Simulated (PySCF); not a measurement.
PySCF input for In(H)2(Me)(HOMe) (C₂H₉InO), SMILES OC.[CH3][InH2] (of its parts, which are bonded in the computed structure), neutral, multiplicity 1, PBE0-D3(BJ)/def2-SVP. Geometry optimised at PBE0-D3(BJ)/def2-SVP. The structure was generated by enumeration; whether it is a known compound was not checked. The def2 effective core potentials stand for the cores of In; spin–orbit coupling is left out.

```python
import numpy as np
from pyscf import gto, scf, dft, df
from pyscf.hessian import thermo

mol = gto.M(
    atom='''
    In    0.51030163   -0.01162498    0.44076854
    H     0.64655871   -1.75667840    0.39790281
    H     1.89582488    0.93286041   -0.05142948
    C    -1.12845795    0.89509684    1.53880109
    H    -1.25889392    1.94889851    1.25287623
    H    -0.92904142    0.85517660    2.62100901
    H    -2.07059081    0.35718768    1.35315901
    C    -1.37395577   -0.85146762   -2.18588377
    O    -0.45214972    0.13117639   -1.75394064
    H    -1.83456309   -0.56660953   -3.14539160
    H    -2.16360724   -0.90956574   -1.42540712
    H    -0.90606267   -1.84553372   -2.27807440
    H     0.24727590    0.24270161   -2.40828199
    ''',
    basis='def2-SVP',
    ecp={'In': 'def2-svp'},
    charge=0,
    spin=0,
    max_memory=1600,
    verbose=3,
)
mf = dft.RKS(mol, xc='pbe0').density_fit(auxbasis='def2-universal-jkfit')
mf.disp = 'd3bj'
mf.grids.level = 3
mf.conv_tol = 1e-11
mf.max_cycle = 100
mf.kernel()

# analytic Hessian; the response equations are solved on a coarser grid
h, args, fine = mf.Hessian(), (mf.mo_energy, mf.mo_coeff, mf.mo_occ), mf.grids
h.max_memory = max(150, 2.5e-5 * df.make_auxmol(mol, mf.with_df.auxbasis).nao * mol.nelec[0] * (mol.nelec[0] + mol.nao))  # MB; small integral blocks
h1ao = h.make_h1(mf.mo_coeff, mf.mo_occ)
mf.grids = dft.Grids(mol).set(level=1).build(with_non0tab=True)
mo1, mo_e1 = h.solve_mo1(*args, h1ao)
mf.grids = fine
hess = h.hess_elec(*args, mo1, mo_e1, h1ao) + h.hess_nuc()
if mf.do_disp():
    hess += h.get_dispersion()
for i in range(mol.natm):  # the analytic DFT Hessian lacks the response of the grid: restore translational invariance
    hess[i, i] -= hess[i].sum(axis=0)
hess = (hess + hess.transpose(1, 0, 3, 2)) / 2
vib = thermo.harmonic_analysis(mol, hess, imaginary_freq=False)
thermo.dump_normal_mode(mol, vib)
th = thermo.thermo(mf, vib['freq_au'][vib['freq_au'] > 0], 298.15, 101325)
thermo.dump_thermo(mol, th)
g0 = mf.nuc_grad_method().set(verbose=0).kernel()

# dipole derivatives [dipole axis, atom, xyz] from the same response
r, irp = mol.intor('int1e_r'), mol.intor('int1e_irp').reshape(3, 3, mol.nao, mol.nao)
sl, dm0, ok = mol.aoslice_by_atom(), np.array(mf.make_rdm1()), []
dmu = np.einsum('a,xt->xat', mol.atom_charges(), np.eye(3))
for a, (_, _, p0, p1) in enumerate(sl):
    dmu[:, a] += 2 * np.einsum('xtij,ij->xt', irp[:, :, :, p0:p1], dm0.reshape(-1, mol.nao, mol.nao).sum(0)[:, p0:p1])
    for u, c, occ, f in [(mo1, mf.mo_coeff, mf.mo_occ, 4)]:
        dmu[:, a] -= f * np.einsum('tui,xuv,vi->xt', u[a], r, c[:, occ > 0], optimize=True)
L = vib['norm_mode']
ir = 974.8801 * (np.einsum('xat,kat->kx', dmu, L) ** 2).sum(1)       # km/mol
apt = np.einsum('xax->a', dmu) / 3

# polarisability derivatives from nuclear gradients in small electric fields
h0, F = mf.get_hcore(), 0.005
def in_field(f, guess):
    m = mf.copy()
    m.verbose, m.conv_tol, m.conv_tol_grad = 0, 1e-11, 2e-7
    m.get_hcore = lambda *a: h0 + np.einsum('x,xij->ij', f, r)
    m.kernel(guess)
    ok.append(m.converged)
    dm = np.array(m.make_rdm1())
    g = m.nuc_grad_method().kernel() - np.outer(mol.atom_charges(), f)
    for a, (_, _, p0, p1) in enumerate(sl):
        g[a] -= 2 * np.einsum('x,xtij,ij->t', f, irp[:, :, :, p0:p1], dm[:, p0:p1])
    return g, -np.einsum('xij,ij->x', r, dm), dm
E = np.eye(3) * F
g0, _, dm0 = in_field(np.zeros(3), dm0)
gp = [in_field(e, dm0) for e in E]
gm = [in_field(-e, 2 * dm0 - p[2]) for e, p in zip(E, gp)]
alpha = np.array([(p[1] - q[1]) / (2 * F) for p, q in zip(gp, gm)])  # bohr^3
check = abs(np.array([-(p[0] - q[0]) / (2 * F) for p, q in zip(gp, gm)]) - dmu).max()
print('static polarisability / bohr^3:', alpha.round(3))
print('largest difference of analytic and finite-field dipole derivatives / e:', check)
da = np.zeros((3, 3, mol.natm, 3))
for x in range(3):
    da[x, x] = -(gp[x][0] + gm[x][0] - 2 * g0) / F**2
for x, y in ((0, 1), (0, 2), (1, 2)):
    up, down = in_field(E[x] + E[y], gp[x][2] + gp[y][2] - dm0), in_field(-E[x] - E[y], gm[x][2] + gm[y][2] - dm0)
    both = -(up[0] + down[0] - 2 * g0) / F**2
    da[x, y] = da[y, x] = (both - da[x, x] - da[y, y]) / 2
aq = np.einsum('xyat,kat->kxy', da, L) * 0.529177210903**2           # A^2/amu^1/2
a = np.einsum('kxx->k', aq) / 3
g2 = 1.5 * (aq**2).sum((1, 2)) - 4.5 * a**2
raman, depol = 45 * a**2 + 7 * g2, 3 * g2 / (45 * a**2 + 4 * g2 + 1e-12)
print('mode   freq/cm-1   IR/(km/mol)   Raman/(A^4/amu)   depolarisation')
for k, w in enumerate(vib['freq_wavenumber']):
    print(f'{k + 1:4d} {w:11.2f} {ir[k]:13.3f} {raman[k]:17.3f} {depol[k]:16.3f}')
print('max |gradient| / (hartree/bohr):', abs(g0).max())
print('APT charges:', apt.round(4))
```

Output:

```
converged SCF energy = -346.647512287719

WARN: DFTD3 does not support analytical Hessian, using finite difference


WARN: Mole.unit (angstrom) is changed to Bohr

Mode                                 0                   1                   2
Irrep
Freq [cm^-1]                       24.7161             31.4971             86.9401
Reduced mass [au]                   2.1550              1.0813              1.4781
Force const [Dyne/A]                0.0008              0.0006              0.0066
Char temp [K]                      35.5610             45.3173            125.0875
Normal mode                   x     y     z       x     y     z       x     y     z
       0  In                -0.01 -0.00 -0.00   -0.01 -0.01  0.00   -0.02  0.01 -0.01
       1   H                -0.09 -0.01 -0.01   -0.01 -0.01 -0.01   -0.04  0.00 -0.07
       2   H                 0.00 -0.06 -0.08   -0.01 -0.01 -0.01   -0.01 -0.00 -0.01
       3   C                 0.09  0.07  0.08    0.03  0.02  0.02    0.05 -0.03  0.11
       4   H                 0.22  0.13  0.22   -0.28 -0.12 -0.37    0.03 -0.02  0.17
       5   H                 0.05 -0.10  0.08    0.30  0.52 -0.01    0.14 -0.07  0.10
       6   H                 0.02  0.21 -0.01    0.11 -0.26  0.47    0.03 -0.02  0.17
       7   C                 0.09 -0.07 -0.08    0.03 -0.00 -0.04    0.02 -0.01  0.02
       8   O                -0.06  0.03  0.02   -0.01  0.02  0.01    0.05 -0.01 -0.05
       9   H                 0.06 -0.06 -0.06    0.03  0.01 -0.03    0.28 -0.22 -0.17
      10   H                 0.09 -0.26 -0.09    0.03 -0.06 -0.05   -0.16  0.31 -0.15
      11   H                 0.24  0.00 -0.16    0.08  0.02 -0.07   -0.09 -0.10  0.41
      12   H                -0.07  0.19  0.04   -0.01  0.07  0.02    0.15 -0.21  0.02
Mode                                 3                   4                   5
Irrep
Freq [cm^-1]                      106.7240            144.8343            235.5915
Reduced mass [au]                   2.8779              1.8291              4.2383
Force const [Dyne/A]                0.0193              0.0226              0.1386
Char temp [K]                     153.5521            208.3843            338.9637
Normal mode                   x     y     z       x     y     z       x     y     z
       0  In                -0.00 -0.01 -0.01   -0.02  0.00 -0.02   -0.01 -0.00 -0.03
       1   H                -0.10 -0.02 -0.14   -0.08 -0.00 -0.04    0.13  0.01  0.15
       2   H                 0.07 -0.06  0.11    0.03 -0.02  0.08   -0.09  0.05 -0.17
       3   C                -0.02  0.01 -0.06    0.02 -0.01  0.06    0.00  0.00 -0.01
       4   H                -0.00  0.00 -0.10    0.01  0.00  0.11    0.00  0.00 -0.01
       5   H                -0.05  0.04 -0.05    0.11 -0.04  0.05   -0.00 -0.00 -0.01
       6   H                -0.02  0.01 -0.07    0.00  0.01  0.12   -0.00  0.01 -0.01
       7   C                 0.08 -0.03  0.15    0.03  0.01  0.08    0.04  0.04  0.03
       8   O                -0.02  0.12  0.02    0.12 -0.03 -0.03    0.05 -0.05  0.19
       9   H                 0.07 -0.21  0.09   -0.29  0.16  0.27    0.17  0.14 -0.00
      10   H                 0.07  0.02  0.14    0.27 -0.16  0.32   -0.05  0.04 -0.06
      11   H                 0.17  0.00  0.31    0.04  0.05 -0.24   -0.01  0.02  0.01
      12   H                -0.03  0.10  0.00    0.07 -0.07 -0.09    0.06  0.06  0.22
Mode                                 6                   7                   8
Irrep
Freq [cm^-1]                      334.2524            370.8921            437.6274
Reduced mass [au]                   1.0724              1.1385              1.0793
Force const [Dyne/A]                0.0706              0.0923              0.1218
Char temp [K]                     480.9148            533.6311            629.6485
Normal mode                   x     y     z       x     y     z       x     y     z
       0  In                -0.01 -0.01  0.00   -0.00 -0.01  0.01    0.00 -0.00 -0.00
       1   H                 0.62  0.06 -0.15    0.14 -0.01  0.55    0.02 -0.00  0.38
       2   H                -0.33  0.54  0.08   -0.19 -0.08 -0.67   -0.00  0.04  0.08
       3   C                 0.01  0.03 -0.00    0.00 -0.00 -0.00   -0.03  0.02  0.02
       4   H                 0.21  0.04 -0.08   -0.06 -0.01  0.01   -0.06  0.03  0.09
       5   H                 0.03  0.09 -0.00   -0.03 -0.03  0.00    0.07 -0.04 -0.00
       6   H                -0.09  0.20  0.05    0.04 -0.07 -0.04   -0.05  0.02  0.09
       7   C                 0.00  0.00  0.01    0.02  0.01  0.02    0.00  0.00  0.02
       8   O                 0.01  0.02 -0.03   -0.00  0.06 -0.06    0.04 -0.03 -0.02
       9   H                -0.03 -0.02  0.02   -0.06 -0.05  0.04    0.06 -0.05 -0.03
      10   H                 0.02  0.02  0.03    0.07 -0.00  0.08   -0.04  0.13 -0.02
      11   H                 0.00  0.00  0.02    0.05  0.03  0.02   -0.06 -0.04  0.11
[...]
Char temp [K]                    2477.8804           2504.4214           4383.6616
Normal mode                   x     y     z       x     y     z       x     y     z
       0  In                 0.00  0.01 -0.00    0.01  0.00 -0.00    0.00 -0.00  0.00
       1   H                 0.09 -0.87 -0.02   -0.01  0.47 -0.00    0.00  0.00 -0.00
       2   H                -0.39 -0.22  0.13   -0.68 -0.49  0.24   -0.00  0.00 -0.00
       3   C                 0.00  0.00 -0.00   -0.00  0.00  0.00    0.00 -0.00 -0.00
       4   H                -0.02  0.01  0.02    0.01  0.00 -0.01   -0.00  0.01 -0.00
       5   H                 0.00  0.01 -0.00    0.01 -0.00  0.00    0.00 -0.00  0.01
       6   H                 0.01 -0.00 -0.01    0.01 -0.01 -0.02   -0.01 -0.00 -0.00
       7   C                 0.00  0.00  0.00   -0.00 -0.00  0.00   -0.02 -0.04 -0.03
       8   O                -0.00 -0.00 -0.00    0.00  0.00  0.00   -0.00 -0.00 -0.00
       9   H                -0.00 -0.01 -0.00    0.00  0.01  0.00    0.25 -0.17  0.53
      10   H                -0.01  0.00 -0.01   -0.00 -0.00 -0.00    0.28  0.02 -0.27
      11   H                -0.01  0.00 -0.01    0.00  0.00  0.00   -0.29  0.59  0.05
      12   H                 0.00  0.01  0.01    0.01  0.01  0.01   -0.01 -0.00  0.00
Mode                                27                  28                  29
Irrep
Freq [cm^-1]                     3058.3620           3139.6045           3162.5711
Reduced mass [au]                   1.0331              1.1089              1.1020
Force const [Dyne/A]                5.6933              6.4403              6.4941
Char temp [K]                    4400.3020           4517.1918           4550.2357
Normal mode                   x     y     z       x     y     z       x     y     z
       0  In                 0.00 -0.00 -0.00   -0.00 -0.00 -0.00   -0.00 -0.00 -0.00
       1   H                -0.00  0.00  0.00    0.00  0.00  0.00    0.00  0.00 -0.00
       2   H                -0.00  0.00  0.00    0.00  0.00 -0.00    0.00  0.00 -0.00
       3   C                -0.04  0.02  0.03   -0.00  0.00 -0.00   -0.05 -0.01 -0.07
       4   H                 0.05 -0.51  0.15   -0.00 -0.00  0.00    0.00 -0.11  0.02
       5   H                -0.12  0.03 -0.57    0.00 -0.00  0.00    0.12 -0.03  0.70
       6   H                 0.49  0.30  0.11    0.00  0.00  0.00    0.53  0.31  0.10
       7   C                -0.00 -0.00 -0.00    0.05 -0.06  0.04    0.00  0.00 -0.00
       8   O                 0.00  0.00  0.00   -0.00  0.00 -0.00    0.00  0.00  0.00
       9   H                 0.00 -0.00  0.00   -0.27  0.18 -0.60    0.00 -0.00  0.00
      10   H                 0.00  0.00 -0.00   -0.02 -0.01  0.04   -0.01 -0.00  0.01
      11   H                -0.00  0.01  0.00   -0.29  0.58  0.06   -0.00  0.00 -0.00
      12   H                -0.00  0.00 -0.00   -0.00  0.00 -0.00    0.00 -0.00 -0.00
Mode                                30                  31                  32
Irrep
Freq [cm^-1]                     3176.1338           3183.6855           3877.5447
Reduced mass [au]                   1.1042              1.1050              1.0672
Force const [Dyne/A]                6.5626              6.5987              9.4538
Char temp [K]                    4569.7494           4580.6146           5578.9235
Normal mode                   x     y     z       x     y     z       x     y     z
       0  In                 0.00  0.00 -0.00   -0.00 -0.00  0.00   -0.00 -0.00 -0.00
       1   H                 0.00 -0.00 -0.00    0.00  0.00  0.00    0.00 -0.00  0.00
       2   H                -0.00 -0.00  0.00    0.00  0.00 -0.00    0.00  0.00 -0.00
       3   C                 0.02  0.08 -0.03   -0.00 -0.00 -0.00   -0.00  0.00  0.00
       4   H                 0.09 -0.76  0.21   -0.00  0.00 -0.00   -0.00 -0.00 -0.00
       5   H                 0.05  0.01  0.26    0.00 -0.00  0.01   -0.00  0.00  0.00
       6   H                -0.39 -0.21 -0.09    0.01  0.00  0.00    0.00 -0.00 -0.00
       7   C                -0.00  0.00  0.00   -0.05  0.01  0.07    0.00 -0.00 -0.00
       8   O                 0.00 -0.00  0.00    0.00 -0.00 -0.00    0.04  0.01 -0.04
       9   H                -0.00  0.00 -0.00   -0.12  0.08 -0.24   -0.00 -0.00 -0.00
      10   H                 0.00  0.00 -0.00    0.62  0.04 -0.61   -0.01 -0.00  0.01
      11   H                 0.00 -0.00 -0.00    0.10 -0.21 -0.01   -0.00 -0.00 -0.00
      12   H                 0.00  0.00  0.00   -0.00  0.00  0.01   -0.70 -0.12  0.66
temperature 298.1500 [K]
pressure 101325.00 [Pa]
Rotational constants [GHz] 5.81881 2.09183 1.71231
Symmetry number 1
Zero-point energy (ZPE) 0.10059 [Eh]   264104.492 [J/mol]
                           tot       elec      trans        rot        vib
Entropy [J/mol/K]       408.355      0.000    172.343    113.537    122.475
Cv [J/mol/K]            120.081      0.000     12.472     12.472     95.137
Cp [J/mol/K]            128.395      0.000     20.786     12.472     95.137
Internal energy [J/mol]                      3718.434   3718.434 280677.194
Internal energy [Eh]   -346.53778  -346.64751
Enthalpy [J/mol]                             6197.391   3718.434 280677.194
Enthalpy [Eh]          -346.53683
Gibbs free energy [J/mol]                  -45186.676 -30132.546 244161.223
Gibbs free energy [Eh] -346.58320
static polarisability / bohr^3: [[64.102 -0.503 -4.05 ]
 [-0.504 60.341  4.949]
 [-4.039  4.954 61.238]]
largest difference of analytic and finite-field dipole derivatives / e: 0.000995464818542624
mode   freq/cm-1   IR/(km/mol)   Raman/(A^4/amu)   depolarisation
   1       24.72         1.180             1.088            0.738
   2       31.50         0.165             0.164            0.724
   3       86.94         4.195             1.579            0.746
   4      106.72         1.656             1.018            0.717
   5      144.83         1.944             0.410            0.673
   6      235.59        21.313             1.704            0.712
   7      334.25        44.802             6.015            0.746
   8      370.89        24.078            16.779            0.749
   9      437.63       137.011             5.414            0.748
  10      495.43        49.639            16.875            0.164
  11      543.52        79.927             6.619            0.737
  12      622.18       177.025            26.485            0.713
  13      698.77       123.710             1.703            0.683
  14      724.18        74.342             2.439            0.739
  15     1082.80        36.618             3.424            0.485
  16     1106.00       102.546             5.561            0.271
  17     1178.48         0.500             3.390            0.750
  18     1182.16         2.062            11.985            0.129
  19     1350.73        20.850             1.162            0.648
  20     1431.75         0.607             9.221            0.746
  21     1432.93         0.960             8.194            0.743
  22     1466.87         3.473            11.203            0.750
  23     1475.14         9.512             9.822            0.746
  24     1483.26         7.615            13.300            0.747
  25     1722.21       365.269            89.525            0.564
  26     1740.66       192.416           236.031            0.093
  27     3046.80        38.257           124.599            0.039
  28     3058.36        13.216           141.451            0.005
  29     3139.60        20.280            81.276            0.683
  30     3162.57         9.854            96.284            0.748
  31     3176.13         7.930            94.174            0.747
  32     3183.69         6.419            41.293            0.726
  33     3877.54        91.029            53.140            0.195
max |gradient| / (hartree/bohr): 3.546661994361031e-05
APT charges: [ 1.2212 -0.4025 -0.3998 -0.3488 -0.0119 -0.0044 -0.016   0.4246 -0.7284
 -0.0285  0.0279 -0.0147  0.2812]
```

The run converged.
